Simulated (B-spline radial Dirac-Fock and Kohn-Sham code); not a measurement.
## Es⁴⁺: non-radiative channels of the 2s vacancy

System: Es⁴⁺ in the configuration [Rn] 5f9.

Model: a relativistic independent-particle model: LDA orbitals of the hole state, radiative multipoles to third order, Auger rates from the Coulomb interaction with a continuum orbital, Dirac-Fock energies. Program: an atomic code on a B-spline grid. Kinetic energies are configuration averages from the vacuum level; the two-hole energies are estimated from single-hole states.

| transition | kinetic energy (eV) | width (meV) | share (%) |
| --- | --- | --- | --- |
| L1-L2N6 | 256.2 | 195 | 1.4 |
| L1-L2N7 | 274.1 | 263 | 1.9 |
| L1-L3M3 | 951.5 | 414 | 3.0 |
| L1-L3M4 | 1577.7 | 3370 | 24.5 |
| L1-L3M5 | 1839.9 | 3980 | 29.0 |
| L1-L3N1 | 4399.9 | 252 | 1.8 |
| L1-L3N4 | 5259.6 | 562 | 4.1 |
| L1-L3N5 | 5326.5 | 649 | 4.7 |
| L1-L3N6 | 5736.8 | 330 | 2.4 |
| L1-L3N7 | 5754.9 | 389 | 2.8 |
| L1-L3O5 | 6195.1 | 132 | 1.0 |
| L1-M1M2 | 13084.3 | 193 | 1.4 |
| L1-M1M3 | 14391.0 | 256 | 1.9 |
| L1-M1M4 | 15021.3 | 183 | 1.3 |
| L1-M1M5 | 15272.4 | 209 | 1.5 |
| L1-M4M5 | 17631.1 | 275 | 2.0 |

Coster-Kronig rates are the weakest part of this model and often come out 1.5 to 2.5 times too large. The listed channels hold 85 % of the non-radiative rate. Summed by principal shells, of 13.7 eV in all: LLM 56.5 %, LLN 20.8 %, LMM 10.4 %, LLO 5.1 %, LMN 4.7 %, LMO 1.1 %.

Values without a named source are computed, but for edge energies of neutral atoms, which are taken from tables.
